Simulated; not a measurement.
Si₄C₃, relaxed as a singlet with RKS r2SCAN-D4/def2-SVP, starting from the GFN2-xTB geometry. Force threshold 0.02 eV/Å.

The restricted singlet is unstable towards broken spin symmetry in Hartree–Fock (as tested in another run); at r2SCAN-D4/def2-SVP this wasn't settled. Another isomer (singlet) lies 0.08 eV lower at PBE0-D4/def2-TZVP; other spin states weren't run for this one.

Start:

```xyz
7

Si   -2.432   -0.935    1.209
Si    0.622   -0.375   -1.659
Si   -1.285   -1.133   -0.761
Si    2.362    0.957   -1.069
C     1.349    1.017    0.423
C    -0.872   -0.083    0.988
C     0.256    0.552    0.869
```

```tsv
step	energy (eV)	largest force component (eV/Å)	SCF passes
1	-34598.2170	2.491	23
2	-34598.8482	0.965	29
3	-34598.9682	1.652	29
4	-34599.0687	0.330	24
5	-34599.1252	0.423	27
6	-34599.1381	0.086	22
7	-34599.1392	0.026	23
8	-34599.1395	0.002	23
```

Force components are those of the run's own axes.

End:

| atom | x (Å) | y (Å) | z (Å) |
| --- | --- | --- | --- |
| Si1 | -2.5241 | -0.9454 | 1.3113 |
| Si2 | 0.8002 | -0.2401 | -1.6004 |
| Si3 | -1.2900 | -1.0846 | -0.6484 |
| Si4 | 2.5881 | 1.1186 | -1.0174 |
| C5 | 1.2380 | 0.8016 | 0.0979 |
| C6 | -0.9757 | -0.0924 | 1.1061 |
| C7 | 0.1635 | 0.4423 | 0.7510 |

Bonds formed: Si2–C5 (atoms count from 1).

No frequencies were taken in this run, so the end may be a saddle point.

Run time 17 s (4 threads of Arm Neoverse V1 on a shared host).
